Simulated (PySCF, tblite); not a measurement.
Isomers of C6H8P2S, one GFN2-xTB conformer each. Single-point energies are computed at PBE0/pcSseg-1 (PySCF, gas phase, no added dispersion term), electronic only.

```csv
SMILES,GFN2-xTB relative energy (kcal/mol)
CSc1pcpcc1C,0.0
CSc1cpcc(C)p1,0.3
```

Conformers: `[CH3:1][S:2][c:3]1[p:4][cH:5][p:6][cH:7][c:8]1[CH3:9]` with C1–S2–C3–P4 0°; `[CH3:1][S:2][c:3]1[cH:4][p:5][cH:6][c:7]([CH3:8])[p:9]1` with C1–S2–C3–C4 179°.

What does PBE0/pcSseg-1 give for the same structures?

| SMILES | PBE0/pcSseg-1 E (Eh) | PBE0/pcSseg-1 (kcal/mol) | GFN2-xTB (kcal/mol) | point group |
| --- | --- | --- | --- | --- |
| CSc1pcpcc1C | -1313.57374 | 0.0 | 0.0 | Cs |
| CSc1cpcc(C)p1 | -1313.57033 | 2.1 | 0.3 | – |

Both levels put the same isomer lowest. Neighbours under 2.5 kcal/mol apart (CSc1pcpcc1C and CSc1cpcc(C)p1) can change places with a better method, another conformer or zero-point energy.

Which frontier levels, dipoles and rotational constants go with these structures?

```csv
SMILES,"HOMO (eV, PBE0/pcSseg-1)",LUMO (eV),dipole (D),"A, B, C (MHz)"
CSc1pcpcc1C,-6.31,-1.89,1.79,"1737, 801.5, 552.2"
CSc1cpcc(C)p1,-6.39,-2.28,1.87,"1582, 779.8, 525.8"
```

What happens when harmonic zero-point energies from GFN2-xTB frequencies are added?

```tsv
SMILES	ZPE (kcal/mol)	electronic (kcal/mol)	with ZPE (kcal/mol)
CSc1pcpcc1C	76.2	0.0	0.0
CSc1cpcc(C)p1	75.8	2.1	1.8
```

The zero-point energies span 0.4 kcal/mol. The order is unchanged.

Wall-clock times with 17 atoms in the input, where recorded: PBE0/pcSseg-1 NMR shielding in PySCF (2 runs), 47 s to 2 min each. They ran on one thread of Arm Neoverse V1 (where recorded). Some hosts were shared with other jobs, which can slow a run.
